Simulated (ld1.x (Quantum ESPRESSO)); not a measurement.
**Es (Z = 99): PAW pseudisation with PBE, scalar-relativistic reference atom.**

- Element: einsteinium (Es)
- Generator: ld1.x (Quantum ESPRESSO) 7.5
- Type: PAW
- Functional: PBE
- Relativity: scalar-relativistic
- Frozen core: [Xe] 4f14 5d10
- Valence charge: 21
- Reference configuration: 5f11 6s2 6p6 6d1 7s1 7p0
- Partial waves: 6s (bound): rcut 1.65, rcutus 2.00 bohr; 7s (bound): rcut 1.65, rcutus 2.00 bohr; 6p (bound): rcut 2.50, rcutus 3.45 bohr; 7p (bound, empty): rcut 2.50, rcutus 3.45 bohr; 6d (bound): rcut 3.10, rcutus 4.00 bohr; 6d channel at 4.85 Ry: rcut 3.10, rcutus 4.00 bohr; 5f (bound): rcut 1.05, rcutus 1.35 bohr; 5f channel at 0.05 Ry: rcut 1.05, rcutus 1.35 bohr
- Local potential: all-electron potential smoothed inside 2.15 bohr (lloc = -2)
- Core correction: Bessel-smoothed model core inside 0.65 bohr
- Augmentation charge: BESSEL, radius 0.85 bohr

Q: Does the generator finish with these settings?

A: Yes, a potential is produced and its reference levels are reproduced.

Q: Is the overlap operator S = 1 + Σ q|β⟩⟨β| positive definite (Bessel basis up to 400 Ry)?

A: No: its lowest eigenvalue is -2.279, in the p channel, so the generalised eigenproblem breaks down once the basis is large enough.

Test run stopped at test 1 of 7 (negative rho).

The ghost test of this file was not conclusive. Its overlap operator is not positive definite in a basis up to 400 Ry (lowest eigenvalue p -2.28), so the file is unfit for use: the generalised eigenproblem breaks down once the basis is large enough, and its test numbers describe a broken file.

Run time: the calculation behind this took 1.6 s of wall time on one thread (processor not recorded).
